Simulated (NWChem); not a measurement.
```tsv
	SMILES	formula	geometry optimised at
A	[OH][Sn][Cl]	SnHOCl, singlet	PBE0/def2-SVP
B	C#CC=C=CCl	C5H3Cl	PBE-D3(BJ)/def2-SVP
C	[NH2][Ge][Cl]	GeNH2Cl, singlet	PBE-D3(BJ)/def2-SVP
D	Cl[Si]I	SiICl, singlet	PBE0/def2-SVP
```

**Question.** Rank by dipole moment, lowest first, as NWChem gives it at B3LYP/def2-SVP; def2 core potentials past Kr. Flexible species stand in one conformer each, which need not be the lowest.

**Answer.** D (0.94 D), B (1.23 D), A (1.64 D), C (2.91 D)
